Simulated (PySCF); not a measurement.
A side-by-side comparison of computed properties.

First species: TiBrMe3, C3H9BrTi (singlet state).
SMILES: `[CH3][Ti]([CH3])([CH3])[Br]`

Second species: Ag(py)(SiH3), C5H8AgNSi (singlet state).
Geometry (PBE0-D3(BJ)/def2-SVP, Å), atoms numbered from 1 in this order:
```xyz
16
C5H8AgNSi angstrom
Ag     0.0242    0.0070   -1.9163
N      0.0130   -0.0080    0.3237
C     -1.0949    0.3198    0.9966
C     -1.1556    0.3190    2.3863
C     -0.0165   -0.0372    3.1035
C      1.1375   -0.3784    2.4031
C      1.1065   -0.3502    1.0127
H     -1.9664    0.5940    0.3959
H     -2.0829    0.5942    2.8909
H     -0.0280   -0.0486    4.1960
H      2.0542   -0.6646    2.9215
H      1.9910   -0.6113    0.4252
Si     0.0003    0.0489   -4.3069
H      1.3119    0.4540   -4.9272
H     -1.0049    1.0044   -4.8947
H     -0.3238   -1.2771   -4.9439
```

Levels: CAM-B3LYP/def2-SVPD for HOMO energy, LUMO energy, HOMO–LUMO gap and static isotropic polarisability; TDDFT CAM-B3LYP/def2-SVPD for lowest singlet excitation; TDA CAM-B3LYP/def2-SVPD for lowest triplet excitation (Tamm–Dancoff). Geometries: PBE0-D3(BJ)/def2-SVP. All species are isolated and taken at one optimised geometry (atoms past krypton carry core potentials, spin–orbit coupling is left out); the electronic structure was computed with PySCF and density fitting.

```
                                property  column X  column Y
                             HOMO energy  -6.97 eV  -9.48 eV
                             LUMO energy  -0.97 eV  -0.95 eV
                           HOMO–LUMO gap   6.00 eV   8.53 eV
               lowest singlet excitation   3.95 eV   3.58 eV
lowest triplet excitation (Tamm–Dancoff)   3.84 eV   3.31 eV
         static isotropic polarisability  132.0 au  102.6 au
```

Task: Which column belongs to which species?

Result: Column X is the second species and column Y the first. The first has 14 atoms and 84 electrons, the second 16 and 106.

Task: How does each property change from the first species to the second?

Result: HOMO energy +2.51 eV; LUMO energy -0.02 eV; HOMO–LUMO gap -2.53 eV; lowest singlet excitation +0.37 eV; lowest triplet excitation (Tamm–Dancoff) +0.53 eV; static isotropic polarisability +29.4 au.

On the first: The principal polarisabilities are 99.2, 99.3 and 109.3 au; their mean is the isotropic value. S1 lies 4.95 eV below the HOMO–LUMO gap. The calculation is non-relativistic and has no spin–orbit coupling, an omission that weighs most on bromine.

On the second: The polarisability is 19.55 Å³ as a volume (1 au = 0.148185 Å³). The principal polarisabilities are 90.1, 123.5 and 182.2 au; their mean is the isotropic value. Atoms past krypton carry effective core potentials; spin–orbit coupling is left out.

Time and hardware: of two timed runs behind this (TDDFT CAM-B3LYP/def2-SVPD; inputs of 14 to 16 atoms), the shorter needed 71 s of wall time and the longer 3.5 min, on one thread of Arm Neoverse V1. The hosts were shared with other jobs.
